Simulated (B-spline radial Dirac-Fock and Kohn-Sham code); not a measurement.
# Subshell cross sections of No⁶⁺, photon energy 143 eV

System: No⁶⁺, 1s2 2s2 2p6 3s2 3p6 3d10 4s2 4p6 4d10 4f14 5s2 5p6 5d10 5f10 6s2 6p6.

Input file task.json (cfg lists n, l and occupation; rrms is the nuclear radius in fm):

```json
{"items": [{
  "Z": 102,
  "q": 6,
  "cfg": [[1, 0, 2], [2, 0, 2], [2, 1, 6], [3, 0, 2], [3, 1, 6], [3, 2, 10], [4, 0, 2], [4, 1, 6], [4, 2, 10], [4, 3, 14], [5, 0, 2], [5, 1, 6], [5, 2, 10], [5, 3, 10], [6, 0, 2], [6, 1, 6]],
  "A": 259,
  "rrms": 5.8989,
  "do": ["binding", "quiet", "photo", "scan"],
  "hv": [28.3, 32.9, 102.0, 113.0, 143.0, 212.0, 214.0, 239.0, 460.0, 563.0, 665.0, 1060.0, 2270.0, 2460.0, 2590.0, 5350.0, 6560.0, 10600.0, 21000.0, 25800.0, 36800.0, 55400.0, 130000.0, 157000.0]
}]}
```

Launch: `python xray_run.py task.json out`

The computed values come from a radial finite-basis atomic code: the independent-particle Dirac-Slater model, thresholds from Dirac-Fock. The asymmetry parameter β is from the dipole term alone. Kinetic energies are from the vacuum level. Open shells are spread statistically over j, without multiplet splitting.

The last column is dσ/dΩ = σ/(4π) · [1 − (β/2) P₂(cos θ)] at θ = 0° from the beam of unpolarised light.

```csv
subshell,electrons,binding (eV),kinetic (eV),σ (kb),β,dσ/dΩ (kb/sr)
5f5/2,4.29,101.1,41.86,3930,0.44,244
5f7/2,5.71,98.29,44.71,?,?,?
6p1/2,2,125.8,17.15,297,1.76,2.87
6p3/2,4,103.3,39.69,224,-0.09,18.6
```

Q: What are σ and β for 5f7/2?

A: σ = 4600 kb, the largest of all subshells and 51 % of the total, and β = 0.50, which gives dσ/dΩ = 275 kb/sr.

At such low photon energies correlation between channels can change these cross sections by tens of per cent.

Run: 12 s of CPU time on 1 thread of Intel(R) Xeon(R) Platinum 8375C CPU @ 2.90GHz (shared host), peak memory 0.45 GiB.
